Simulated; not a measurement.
The numbers below are computed, except where a source is named.
All-electron atom: Sb in [Kr] 4d10 5s2 5p3.

Level of theory: Dirac Kohn-Sham, OLYP, spin-unpolarised, spherical densities, point nucleus; open shells fill j = l - 1/2 first (a radial shooting solver on a logarithmic mesh with Libxc functionals).

Energy parts (eV):
| part | energy |
|---|---|
| total | -176494.228 |
| kinetic | 186249.979 |
| electron-nucleus | -428579.935 |
| Hartree | 70550.325 |
| exchange-correlation | -4714.597 |

Orbitals (lengths in bohr, moments of r in powers of bohr):
orbital  occ.  eigenvalue (eV)     <r^2>
1s1/2       2        -30282.16  0.001094
2s1/2       2        -4610.400   0.01767
2p1/2       2        -4313.594   0.01311
2p3/2       4        -4061.844   0.01441
3s1/2       2        -904.4029    0.1247
3p1/2       2        -783.1278    0.1195
3p3/2       4        -736.6015    0.1279
3d3/2       4        -522.7441    0.1089
3d5/2       6        -513.0540    0.1114
4s1/2       2        -148.8396    0.7066
4p1/2       2        -107.7928    0.7897
4p3/2       4         -99.1910    0.8458
4d3/2       4         -34.2814     1.227
4d5/2       6         -33.0296     1.259
5s1/2       2         -12.4699     5.648
5p1/2       2          -4.9058     9.460
5p3/2       1          -4.3031     10.55

The highest occupied level is 5p3/2 at -4.303 eV. The density falls to 0.001 e/bohr^3 at r = 4.66 bohr. For comparison, the ionisation energy in NIST's Atomic Spectra Database is 8.608 eV (measured). In exact Kohn-Sham theory the highest level is minus the ionisation energy, but local and semilocal functionals leave it too shallow, through self-interaction and a potential that decays too fast; potentials with the right tail come closer. Summed over all electrons, <r^2> = 61.83 bohr^2, which gives a Langevin (diamagnetic) susceptibility term of -49 x 10^-6 cm^3/mol.

Beside tabulated values, note that spin-unpolarised runs miss the spin-polarisation part of the exchange energy of open shells.

Cost: the calculation behind this took 0.22 s of wall time on one thread (processor not recorded).
